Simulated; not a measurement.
A set of 12 reactions (isomerisation), with CCSD(T)/CBS values in kJ/mol:

```json
{"reaction": "`OB1C=C1[SiH3]` → `BC1=C[SiH2]O1`", "ΔE": "80.1"}
{"reaction": "`BC(O)C(=C)N` → `C/N=C(\\C)BO`", "ΔE": "-204.3"}
{"reaction": "`C=CNC(=C)S` → `C=C(C)SC=N`", "ΔE": "-26.5"}
{"reaction": "`C=C1CS1` → `CC1=CS1`", "ΔE": "82.0"}
{"reaction": "`F[Si@H]1S[C@@H]1[GeH3]` → `[F][GeH]1[CH2][SiH2][S]1`", "ΔE": "-101.1"}
{"reaction": "`C[SiH](N)O` → `NCO[SiH3]`", "ΔE": "213.8"}
{"reaction": "`O=CBBr` → `BrC1BO1`", "ΔE": "37.6"}
{"reaction": "`C[O][GeH]([F])[AlH2]` → `[CH3][Al]([F])[O][GeH3]`", "ΔE": "-356.4"}
{"reaction": "`C[N]1[SiH2][Al]1[CH3]` → `C[C]1(N)[AlH][SiH2]1`", "ΔE": "226.9"}
{"reaction": "`BCC=C=NC` → `B/C(=C\\C)N=C`", "ΔE": "-47.0"}
{"reaction": "`C=CCOC(C)=O` → `CC(=O)CC(C)=O`", "ΔE": "-30.3"}
{"reaction": "`F[CH](F)[SnH2][SH]` → `[CH3][Sn]([F])([F])[SH]`", "ΔE": "-325.2"}
```

Isolated molecules relaxed with PBE0-D4/def2-TZVP; ΔE leaves out vibrations. CBS: MP2 limit from def2 TZ/QZ plus the TZ coupled-cluster correction, frozen cores. Double bonds are as drawn, so ΔE can hold a change between cis and trans. DFT in def2-TZVPP. B3LYP here is the variant with VWN-RPA as its local correlation; programs differ in this. Elements past krypton have def2 core potentials. For Br, Ge, Sn outer-core shells are correlated without core-valence functions, which leaves a few kJ/mol of doubt a bond. Scalar relativity is left out up to krypton. One conformer a species, not always the lowest.

Give the mean, mean absolute and largest difference (level minus CCSD(T)/CBS, kJ/mol) for: PBE-D4, PBE0-D4, B3LYP-D4, ωB97X-V, PBE, r2SCAN, B3LYP, HF/def2-TZVPP, SCS-MP2/def2-TZVPP, CCSD/def2-TZVPP, HF/def2-QZVPP, MP2/def2-QZVPP, SCS-MP2/def2-QZVPP, HF/CBS(def2). (Best estimate.)

The program gave:
```
             level  mean  mean absolute  largest
            PBE-D4   3.7           13.1     30.7
           PBE0-D4   4.4           12.0     29.6
          B3LYP-D4   4.7            7.2     21.0
           ωB97X-V   2.8            8.6     23.2
               PBE   4.4           12.7     30.3
            r2SCAN   3.4            7.0     16.7
             B3LYP   5.7            8.5     20.5
     HF/def2-TZVPP   7.8           13.0     32.6
SCS-MP2/def2-TZVPP   0.1            4.0     11.7
   CCSD/def2-TZVPP   2.9            4.9     21.1
     HF/def2-QZVPP   6.8           11.6     31.3
    MP2/def2-QZVPP  -1.9            5.9    -15.3
SCS-MP2/def2-QZVPP  -1.2            3.6     10.7
      HF/CBS(def2)   6.6           11.4     31.1
```

The largest T1 diagnostic in the set is 0.015, for `CC(=O)CC(C)=O` (customary mark 0.02).

CCSD(T)/CBS is a level of theory with its own doubt, and the functionals carry their triple-zeta basis error, so these figures describe this set and don't rank the functionals.

Wall-clock times of runs on species here (6 to 15 atoms): PBE-D4/def2-TZVPP single point (24 runs), 1.6 to 6 s each on 2 to 4 threads, plus one NVIDIA H100 GPU for 2 of the runs; PBE0-D4/def2-TZVPP single point (24 runs), 1.8 to 8.5 s each on 2 to 4 threads, plus one NVIDIA H100 GPU for 2 of the runs; wB97X-V/def2-TZVPP single point (24 runs), 3.5 to 21 s each on 2 to 4 threads, plus one NVIDIA H100 GPU for 2 of the runs; MP2/def2-QZVPP single point (24 runs), 4.2 to 54 s each on 2 to 4 threads, plus one NVIDIA H100 GPU for 2 of the runs; PBE0-D4/def2-TZVP vibrational analysis (15 runs), 80 s to 4.5 min each on 2 to 4 threads; CCSD(T)/def2-TZVPP single point (24 runs), 8.5 s to 15 min each on 2 to 4 threads, plus one NVIDIA H100 GPU for 2 of the runs. They ran on various AMD EPYC, Arm Neoverse and Intel Xeon processors (where recorded). Some hosts and some GPUs were shared with other jobs. The program was a development build.
